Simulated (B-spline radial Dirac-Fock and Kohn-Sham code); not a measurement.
Form factor and incoherent scattering function of Ac²⁹⁺

System: the Ac²⁹⁺ ion, [Kr] 4d10 4f14.

Input of the calculation (task.json; shells as n, l, electrons):

```json
{"items": [{
  "Z": 89,
  "q": 29,
  "cfg": [[1, 0, 2], [2, 0, 2], [2, 1, 6], [3, 0, 2], [3, 1, 6], [3, 2, 10], [4, 0, 2], [4, 1, 6], [4, 2, 10], [4, 3, 14]],
  "A": 227,
  "rrms": 5.6697,
  "do": ["scatter"],
  "s": [0.0, 0.05, 0.1, 0.15, 0.2, 0.25, 0.3, 0.35, 0.4, 0.45, 0.5, 0.6, 0.7, 0.8, 0.9, 1.0, 1.1, 1.2, 1.4, 1.6, 1.8, 2.0, 2.5, 3.0, 3.5, 4.0, 5.0, 6.0],
  "pz": [0, 0.1, 0.2, 0.3, 0.4, 0.5, 0.6, 0.8, 1.0, 1.2, 1.4, 1.6, 1.8, 2.0, 2.5, 3.0, 4.0, 5.0, 7.0, 10.0, 15.0, 20.0, 30.0, 40.0, 60.0, 100.0],
  "hv_scatter": [1000, 2000, 5000, 20000, 30000, 50000, 100000, 500000]
}]}
```

Launch: `python xray_run.py task.json out`

Level of theory: Dirac-Fock orbitals of the configuration average with a finite nucleus; a radial B-spline solver. f₀ is the Fourier transform of the spherical electron density, S the Waller-Hartree incoherent function, and s = sin θ/λ.

```csv
s (Å⁻¹),f₀,S
0,60.000,0.000
0.05,59.903,0.069
0.1,59.613,0.274
0.15,59.134,0.612
0.2,58.473,1.074
0.25,57.639,1.653
0.3,56.644,2.335
0.35,55.502,3.110
0.4,54.226,3.963
0.45,52.834,4.881
0.5,51.343,5.849
0.6,48.135,7.890
0.7,44.741,9.994
0.8,41.294,12.092
0.9,37.910,14.135
1,34.684,16.097
1.1,31.685,17.965
1.2,28.959,19.738
1.4,24.396,23.023
1.6,20.978,26.018
1.8,18.509,28.779
2,16.735,31.335
2.5,13.884,36.815
3,11.751,40.983
3.5,9.798,44.074
4,8.129,46.429
5,5.959,49.837
6,4.914,52.199
```

f₀ starts at the number of electrons, 60, and has fallen to half at s ≈ 1.16 Å⁻¹. The sum of ⟨r²⟩ over the electrons is 5.281 bohr².
